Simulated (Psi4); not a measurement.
ClLi (SMILES [Li][Cl]), singlet, geometry from GFN2-xTB (such geometries of metal compounds can be far from the true shape).

Psi4 was given this input:
```
memory 2 GB

molecule {
0 1
  Li   -0.00000000   -0.00000000   -1.66311369
  Cl    0.00000000    0.00000000    0.29349065
}

set basis sto-3g

energy('pbe0')
print_variables()
```

Problem. Give the dipole moment at the level PBE0/STO-3G (Psi4 1.11).

Solution. 4.94 D

Problem. Give the number of basis functions at the level PBE0/STO-3G.

Solution. 14

Problem. Give the nuclear repulsion energy at the level PBE0/STO-3G.

Solution. 13.7933 Eh

Problem. Predict the total energy from PBE0/STO-3G.

Solution. -462.5179 Eh
